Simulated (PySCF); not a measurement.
`InChI=1S/C2H7BBrN/c1-2-3(4)5/h2,5H2,1H3`

Molfile (atoms numbered from 1):
```
C2H7BBrN
     RDKit          3D

 12 11  0  0  0  0  0  0  0  0999 V2000
   -1.0622   -0.0231    0.2811 C   0  0  0  0  0  0  0  0  0  0  0  0
   -0.2628    1.1761   -0.2167 C   0  0  0  0  0  0  0  0  0  0  0  0
    1.2925    1.0974   -0.0001 B   0  0  0  0  0  0  0  0  0  0  0  0
    1.9354    0.0182    0.5929 N   0  0  0  0  0  0  0  0  0  0  0  0
    2.4079    2.5847   -0.5877 Br  0  0  0  0  0  0  0  0  0  0  0  0
   -2.1416    0.0969    0.1037 H   0  0  0  0  0  0  0  0  0  0  0  0
   -0.7562   -0.9536   -0.2246 H   0  0  0  0  0  0  0  0  0  0  0  0
   -0.9310   -0.1775    1.3647 H   0  0  0  0  0  0  0  0  0  0  0  0
   -0.4390    1.3422   -1.2946 H   0  0  0  0  0  0  0  0  0  0  0  0
   -0.6181    2.1074    0.2593 H   0  0  0  0  0  0  0  0  0  0  0  0
    2.9367   -0.0252    0.7274 H   0  0  0  0  0  0  0  0  0  0  0  0
    1.4286   -0.7929    0.9237 H   0  0  0  0  0  0  0  0  0  0  0  0
  1  2  1  0
  2  3  1  0
  3  4  1  0
  3  5  1  0
  1  6  1  0
  1  7  1  0
  1  8  1  0
  2  9  1  0
  2 10  1  0
  4 11  1  0
  4 12  1  0
M  END
```

Level of theory: PySCF, GIAO PBE0/pcSseg-1 magnetisability, rotational g tensor and spin-rotation constants, non-relativistic, gas phase. Geometry: PBE0-D3(BJ)/def2-SVP.

The calculation is non-relativistic, which matters for the atoms heavier than Zn.

(1) Give the nuclear spin-rotation constants along the inertial axes (H = +C I·J) beside the isotropic shieldings.

(2) How do the rotational constants and the g tensor change when H6, H7, H8, H9, H10, H11, H12 are replaced by deuterium?

Results:

(1) Rotational constants 7.1278, 1.4577, 1.2286 GHz. A star marks the isotopologue with that one atom substituted, in its own axes.
| atom | isotope | Caa (kHz) | Cbb (kHz) | Ccc (kHz) | mean (kHz) | σ (ppm) |
| --- | --- | --- | --- | --- | --- | --- |
| B3 | 11B | 2.633 | 0.447 | 0.227 | 1.102 | 55.7 |
| N4 | 14N | 0.797 | 0.094 | 0.060 | 0.317 | 155.2 |
| Br5 | 79Br | 3.390 | 2.347 | 1.110 | 2.283 | 2470.7 |
| H6 | 1H | -0.432 | -0.037 | -0.128 | -0.199 | 30.1 |
| H7 | 1H | -0.725 | -0.100 | -0.034 | -0.286 | 30.5 |
| H8 | 1H | -0.728 | -0.101 | -0.032 | -0.287 | 30.5 |
| H9 | 1H | -0.803 | -0.077 | -0.033 | -0.304 | 30.1 |
| H10 | 1H | -0.801 | -0.074 | -0.036 | -0.304 | 30.1 |
| H11 | 1H | -0.221 | -0.028 | -0.151 | -0.133 | 27.3 |
| H12 | 1H | 0.284 | -0.132 | -0.149 | 0.001 | 27.2 |
| C1 | 13C* | 0.904 | 0.194 | 0.162 | 0.420 | 175.0 |
| C2 | 13C* | 0.940 | 0.243 | 0.163 | 0.449 | 167.4 |

For the geometry as given, no vibrational averaging.

(2) Constants 5.6191, 1.2778, 1.0685 GHz; g 0.0063, -0.0047, 0.0026, against 0.0079, -0.0051, 0.0032 before.

The PySCF run behind this (12 atoms in its input) took 17 s on one thread of Intel Xeon Platinum 8488C, with a peak memory of 0.84 GiB. The host was shared with other jobs.
